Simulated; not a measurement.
Reactions of Cl2FHSeTi, SMILES `[F][Ti]([Cl])([Cl])[SeH]`.

Calculated with an electronic-structure code (gas phase, PBE0-D4/def2-TZVP geometries, no zero-point term in ΔE). CCSD(T)/CBS is the MP2 limit (def2-TZVPP, def2-QZVPP) plus CCSD(T) − MP2 in def2-TZVPP, frozen cores. This one scheme is used for every species. For Br, Se, Ti outer-core shells are correlated without core-valence functions, which leaves a few kJ/mol of doubt a bond. Scalar relativity is left out up to krypton. Each species was taken in one conformer, which may not be the lowest.

Q: Order these by ΔE at CCSD(T)/CBS, lowest first. (Estimate.)
A. `[F][Ti]([Cl])([Cl])[SeH]` + `FC[SiH2][SeH]` → `[F][Ti]([F])([Cl])[SeH]` + `ClC[SiH2][SeH]`
B. `[F][Ti]([Cl])([Cl])[SeH]` + H₂O → `[OH][Ti]([F])([Cl])[SeH]` + HCl
C. `[F][Ti]([Cl])([Cl])[SeH]` + `CNC` → `C[N](C)[Ti]([F])([Cl])[SeH]` + HCl
D. `[F][Ti]([Cl])([Cl])[SeH]` + HBr → `[F][Ti]([Cl])([Cl])[Br]` + H₂Se
E. `[F][Ti]([Cl])([Cl])[SeH]` + CH₃OH → `C[O][Ti]([F])([Cl])[SeH]` + HCl
F. `[F][Ti]([Cl])([Cl])[SeH]` + H₂S → `[F][Ti]([SH])([Cl])[Cl]` + H₂Se
G. `[F][Ti]([Cl])([Cl])[SeH]` + `C#C` → `C#[C][Ti]([F])([Cl])[Cl]` + H₂Se
H. `[F][Ti]([Cl])([Cl])[SeH]` + H₂O → `[OH][Ti]([F])([Cl])[Cl]` + H₂Se

A: A (-13.6 kcal/mol), D (-10.7 kcal/mol), H (-4.7 kcal/mol), E (-1.7 kcal/mol), F (+2.9 kcal/mol), B (+5.2 kcal/mol), C (+7.2 kcal/mol), G (+19.3 kcal/mol).

Largest T1 diagnostic: 0.026, for `[F][Ti]([SH])([Cl])[Cl]`, so its coupled-cluster energy is less sure.

Wall times of runs on species here (2 to 14 atoms): PBE0-D4/def2-TZVPP single point (19 runs), 0.2 to 18 s each on 2 to 4 threads, plus one NVIDIA H100 GPU for 2 of the runs; PBE0-D4/def2-TZVP vibrational analysis (15 runs), 0.8 s to 3 min each on 2 to 4 threads. They ran on various AMD EPYC, Arm Neoverse and Intel Xeon processors (where recorded). Some hosts and some GPUs were shared, and the program was a development build.
